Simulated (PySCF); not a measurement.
Intended: HgI$_{2}$, triplet, at the geometry of the source list (a higher spin typed on purpose: for a closed-shell molecule this is an excited state) (core potentials on Hg, I), PySCF with HF/def2-SV(P).

The PySCF input:
```python
from pyscf import gto, scf

mol = gto.Mole()
mol.atom = '''
Hg   -0.00000000    0.00000000   -0.00000000
I    -0.23340000    2.01440000   -1.61270000
I     0.07002000   -0.60432000    0.48381000
'''
mol.basis = 'def2-sv(p)'
mol.ecp = {'Hg': 'def2-sv(p)', 'I': 'def2-sv(p)'}
mol.charge = 0
mol.spin = 2
mol.verbose = 3
mol.build()

mf = scf.UHF(mol)
mf.kernel()
```

The log (banner, timings and long lists left out):

```
converged SCF energy = -701.991587355167  <S^2> = 2.004231  2S+1 = 3.0028193
```

Why isn't this the intended calculation, and what should change?

Atom 3 was placed far too close to atom 1. The run ends without an error, but with the wrong result: -701.99159 Eh against -745.75011 Eh for the correct input (43.76 Eh). Signs: nuclear repulsion 540.71 Eh in place of 268.06 Eh; <S^2> 2.00 in place of 2.04. Mend: move it back to a bonding distance.
```diff
 mol.atom = '''
-Hg   -0.00000000    0.00000000   -0.00000000
-I    -0.23340000    2.01440000   -1.61270000
-I     0.07002000   -0.60432000    0.48381000
+    Hg   -0.000000    0.000000   -0.000000
+    I    -0.233400    2.014400   -1.612700
+    I     0.233400   -2.014400    1.612700
 '''
```
